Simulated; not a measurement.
Es III, 97 electrons, occupied as [Rn] 5f(up 6.25, down 4.75) (fractional occupations, a model configuration). All-electron calculation, non-relativistic Kohn-Sham, SCAN, spin-polarised, spherical densities, point nucleus; meta-GGA in the generalised Kohn-Sham scheme; relativity is left out, which matters for an element this heavy. Program: a radial shooting solver on a logarithmic mesh with Libxc functionals.

Unscreened Slater integrals over Kohn-Sham orbitals (cm^-1). They are taken over the spin-up orbitals.

| integral | value |
|---|---|
| F0(5f,5f) | 191160 |
| F2(5f,5f) | 94985 |
| F4(5f,5f) | 62117 |
| F6(5f,5f) | 45660 |
| F0(5f,6p) | 133970 |
| F2(5f,6p) | 52974 |
| G2(5f,6p) | 28937 |
| G4(5f,6p) | 22037 |
| F0(5f,6s) | 146590 |
| G3(5f,6s) | 32265 |
| F0(6p,6p) | 114050 |
| F2(6p,6p) | 62488 |
| F0(6p,6s) | 120480 |
| G1(6p,6s) | 82886 |
| F0(6s,6s) | 128470 |

Derived for the open shells (J is the average intra-shell exchange parameter used in DFT+U). 5f: F4/F2 = 0.654, F6/F2 = 0.481, J = (286 F2 + 195 F4 + 250 F6)/6435 = 7878 cm^-1.

Cost: the run behind this took 0.23 s on one thread (processor not recorded).
